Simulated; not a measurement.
`C[SiH](Cl)[SiH2]F` + H₂ → `C[SiH2][SiH2]F` + HCl at 400 K and 1 bar (hydrogenolysis of the Si–Cl bond).

Computed with an electronic-structure code on PBE0-D4/def2-TZVP structures; ΔE is electronic, products minus reactants. CCSD(T)/CBS is the MP2 limit (def2-TZVPP, def2-QZVPP) plus CCSD(T) − MP2 in def2-TZVPP, frozen cores. This one scheme is used for every species. Each species was taken in one conformer, which may not be the lowest.

```tsv
species	CCSD(T)/CBS energy (Eh)	H − E (kJ/mol)	S (J/(mol·K))
`C[SiH](Cl)[SiH2]F`	-1179.51308	215.5	423.3
H₂	-1.17544	38.0	139.0
`C[SiH2][SiH2]F`	-720.27653	227.3	386.6
HCl	-460.38127	29.6	195.4
```

H − E and S are ideal-gas, rigid-rotor, harmonic terms from PBE0-D4/def2-TZVP, for one conformer and one mirror image of each species. For small species the MP2-based limit differs from directly extrapolated CCSD(T) by up to some mEh (0.8 for H₂); such offsets cancel only in part. 1 Eh = 2625.50 kJ/mol, R = 8.31446 J/(mol·K).

Task: By hand: ΔE, ΔH, ΔS and ΔG.

Result: ΔE = (-720.27653) + (-460.38127) − (-1179.51308) − (-1.17544) = 0.03072 Eh = 80.7 kJ/mol. Δ(H − E) = 227.3 + 29.6 − 215.5 − 38.0 = 3.4, so ΔH = 84.1 kJ/mol. ΔS = 386.6 + 195.4 − 423.3 − 139.0 = 19.7 J/(mol·K). ΔG = 84.1 − 400 × (19.7)/1000 = 76.2 kJ/mol.

Task: By hand: the equilibrium constant, and the temperature at which ΔG would vanish if ΔH and ΔS stayed fixed.

Result: log₁₀ K = −ΔG/(RT ln 10) = -10.0. ΔG = 0 at ΔH/ΔS = 4269 K, far beyond where these terms or the molecules hold.

ΔH outweighs TΔS. A doubt of 5 kJ/mol in ΔE shifts log₁₀ K by 0.7 here. Other conformers and mirror images would add mixing entropy, several J/(mol·K) or more a flexible species. Modes under 60 cm⁻¹, often nearly free rotors, make the harmonic entropy too high. These are equilibria of isolated gas molecules and say nothing of rates. Largest T1 diagnostic: 0.012 (customary marks: 0.02 for closed shells, 0.045 for open ones).

Wall-clock times of runs on species here (2 to 11 atoms): CCSD(T)/def2-QZVPP single point (2 runs), 0.15 to 0.95 s each on 2 threads; PBE0-D4/def2-TZVP relaxation (4 runs), 0.15 to 37 s each on 2 to 4 threads; MP2/def2-QZVPP single point (2 runs), 14 to 27 s each on 4 threads; PBE0-D4/def2-TZVP vibrational analysis (4 runs), 0.15 s to 3.8 min each on 2 to 4 threads. They ran on AMD EPYC 7B13 or Arm Neoverse V1 (where recorded). Some hosts were shared, and the program was a development build.
